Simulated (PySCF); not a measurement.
Molfile (atoms numbered from 1):
```
C5H15NSi2
     RDKit          3D

 23 23  0  0  0  0  0  0  0  0999 V2000
   -2.8432   -1.2819    0.7426 C   0  0  0  0  0  0  0  0  0  0  0  0
   -2.1026   -0.3443   -0.0641 N   0  0  0  0  0  0  0  0  0  0  0  0
   -2.8774    0.2468   -1.1254 C   0  0  0  0  0  0  0  0  0  0  0  0
   -0.7223    0.4839    0.6094 Si  0  0  1  0  0  4  0  0  0  0  0  0
    0.4882   -0.7298    1.4351 C   0  0  0  0  0  0  0  0  0  0  0  0
    1.9223   -0.2358    1.1854 C   0  0  0  0  0  0  0  0  0  0  0  0
    2.1946    0.0203   -0.3051 C   0  0  0  0  0  0  0  0  0  0  0  0
    0.8420    1.1834   -0.9880 Si  0  0  0  0  0  4  0  0  0  0  0  0
   -2.1890   -1.7609    1.4872 H   0  0  0  0  0  0  0  0  0  0  0  0
   -3.6883   -0.8143    1.2906 H   0  0  0  0  0  0  0  0  0  0  0  0
   -3.2683   -2.0870    0.1147 H   0  0  0  0  0  0  0  0  0  0  0  0
   -3.2928   -0.5354   -1.7878 H   0  0  0  0  0  0  0  0  0  0  0  0
   -2.2476    0.9020   -1.7469 H   0  0  0  0  0  0  0  0  0  0  0  0
   -3.7324    0.8526   -0.7589 H   0  0  0  0  0  0  0  0  0  0  0  0
   -1.0852    1.5670    1.5945 H   0  0  0  0  0  0  0  0  0  0  0  0
    0.3453   -1.7154    0.9571 H   0  0  0  0  0  0  0  0  0  0  0  0
    0.2950   -0.8592    2.5118 H   0  0  0  0  0  0  0  0  0  0  0  0
    2.0890    0.6996    1.7509 H   0  0  0  0  0  0  0  0  0  0  0  0
    2.6521   -0.9590    1.5887 H   0  0  0  0  0  0  0  0  0  0  0  0
    3.2072    0.4226   -0.4660 H   0  0  0  0  0  0  0  0  0  0  0  0
    2.1376   -0.9300   -0.8644 H   0  0  0  0  0  0  0  0  0  0  0  0
    1.2517    2.6199   -0.8784 H   0  0  0  0  0  0  0  0  0  0  0  0
    0.5061    0.9000   -2.4192 H   0  0  0  0  0  0  0  0  0  0  0  0
  1  2  1  0
  2  3  1  0
  2  4  1  0
  4  5  1  0
  5  6  1  0
  6  7  1  0
  7  8  1  0
  8  4  1  0
  1  9  1  0
  1 10  1  0
  1 11  1  0
  3 12  1  0
  3 13  1  0
  3 14  1  0
  4 15  1  1
  5 16  1  0
  5 17  1  0
  6 18  1  0
  6 19  1  0
  7 20  1  0
  7 21  1  0
  8 22  1  0
  8 23  1  0
M  END
```

Geometry: PBE0-D3(BJ)/def2-SVP; GIAO shifts from PySCF 2.14.0 with density-fitted response routines, gas phase, non-relativistic, averaged over equivalent atoms.

At PBE0/pcSseg-1 (225 basis functions, 47 s wall time on 1 thread of an Arm Neoverse V1, shared host):
```
                 atoms  δ (ppm)
                 C1/C3     41.7
                    C6     25.2
                    C5     18.0
                    C7     11.2
                    N2     15.5
                   Si4     -4.0
                   Si8    -70.7
                   H15     5.00
                   H23     3.76
                   H22     3.56
H9/H10/H11/H12/H13/H14     2.45
                   H19     2.23
                   H17     1.48
                   H20     1.29
                   H18     0.98
                   H21     0.59
                   H16     0.45
```

Scale: ¹³C (σref 184.41), ²⁹Si (σref 351.99), ¹H (σref 31.27) vs TMS; NH3 for ¹⁵N (σref 265.67) (reference shieldings calculated alike).

**Question.** What do these become at wB97X-D/pcSseg-1?

**Answer.** 
| atoms | δ at wB97X-D/pcSseg-1 | change |
| --- | --- | --- |
| C1/C3 | 41.4 | -0.3 |
| C6 | 24.5 | -0.7 |
| C5 | 16.8 | -1.2 |
| C7 | 10.1 | -1.1 |
| N2 | 10.9 | -4.6 |
| Si4 | -4.1 | -0.1 |
| Si8 | -69.1 | +1.6 |
| H15 | 4.86 | -0.14 |
| H23 | 3.74 | -0.02 |
| H22 | 3.55 | -0.01 |
| H9/H10/H11/H12/H13/H14 | 2.43 | -0.02 |
| H19 | 2.14 | -0.09 |
| H17 | 1.37 | -0.11 |
| H20 | 1.18 | -0.11 |
| H18 | 0.92 | -0.06 |
| H21 | 0.52 | -0.07 |
| H16 | 0.38 | -0.07 |

Referencing at the same level of theory: ¹³C (σref 184.54), ²⁹Si (σref 352.93), ¹H (σref 31.38) vs TMS; ¹⁵N (σref 263.98) vs NH3.

The largest change is at N2 (nitrogen bonded to 2 C, Si). Cost: 225 basis functions, 60 s wall time on 1 thread of an Arm Neoverse V1, shared host. The order of the carbon signals is the same at both levels.

Experimental scales use liquid or dissolved standards, which lie at an offset from isolated NH3 (liquid NH3: subtract about 20 ppm).
